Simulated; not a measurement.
Results of a calculation; reference values are marked as such.
Species: Ba V. Configuration: [Kr] 4d10 5s1 5p5 (not the ground configuration). Code: a radial shooting solver on a logarithmic mesh with Libxc functionals. Model: scalar-relativistic Kohn-Sham, exchange-only B88, spin-polarised, spherical densities, finite nucleus; open shells are filled with parallel spins first (spin-orbit coupling, left out, can overturn this in heavy ions); Fermi nuclear charge, rms radius 4.8378 fm.

X-ray form factor f0, the Fourier transform of the density (f0(0) = 52):

sin(theta)/lambda (1/angstrom)  f0 (electrons)
0.05                                    51.385
0.1                                     49.669
0.15                                    47.182
0.2                                     44.320
0.25                                    41.415
0.3                                     38.673
0.4                                     33.917
0.5                                     29.986
0.6                                     26.646
0.8                                     21.519
1                                       18.200
1.25                                    15.437
1.5                                     13.144
2                                        9.186

The calculation behind this took 0.22 s (wall time) on one thread (processor not recorded).
